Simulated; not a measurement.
CH8BInSi, SMILES `[BH2][In]([CH3])[SiH3]`. Total charge 0; spin multiplicity 1. In: def2 effective core potential. The geometry is a stationary point of PBE0-D4/def2-TZVP.

```xyz
12

B    -0.867    0.782    2.298
In   -0.051   -0.043    0.391
C     1.139   -1.838    0.184
Si   -0.462    1.170   -1.866
H    -0.261    1.581    2.954
H    -1.954    0.482    2.704
H     0.595   -2.555   -0.435
H     2.072   -1.598   -0.330
H     1.367   -2.299    1.145
H    -0.458    0.232   -3.026
H     0.628    2.162   -2.108
H    -1.748    1.924   -1.912
```

Q: What is the dipole moment at ωB97M-V/def2-TZVPP? (Estimate.)

A: Computed: 1.23 D, with components (0.18, -0.63, 1.04) D in this frame, pointing from negative to positive charge.

Q: And with PBE, r2SCAN, B3LYP? (Estimate.)

A: The calculation gave: PBE 1.10 D, r2SCAN 1.11 D, B3LYP 1.17 D.

Q: Give the Mulliken charges with ωB97M-V, B3LYP, r2SCAN in def2-TZVPP. (Best estimate.)

A: Computed: 
```csv
atom,ωB97M-V,B3LYP,r2SCAN
B1,-0.22,-0.20,-0.14
In2,0.37,0.52,0.48
C3,-0.59,-0.56,-0.45
Si4,-0.04,0.00,0.03
H5,0.09,0.05,0.02
H6,0.09,0.05,0.02
H7,0.13,0.10,0.08
H8,0.13,0.11,0.08
H9,0.13,0.11,0.09
H10,-0.03,-0.06,-0.07
H11,-0.03,-0.07,-0.07
H12,-0.03,-0.06,-0.07
```

B3LYP here is the variant with VWN-RPA as its local correlation; programs differ in this.

Wall-clock times of runs on this molecule (12 atoms): PBE0-D4/def2-TZVPP single point, 2.2 s; B97M-V/def2-TZVPP single point, 5.5 s; wB97M-V/def2-TZVPP single point, 8 s; PBE0-D4/def2-TZVP relaxation, 32 s; PBE0-D4/def2-TZVP vibrational analysis, 2.2 min. They ran on 4 threads of Intel Xeon Platinum 8488C. The hosts were shared, and the program was a development build.
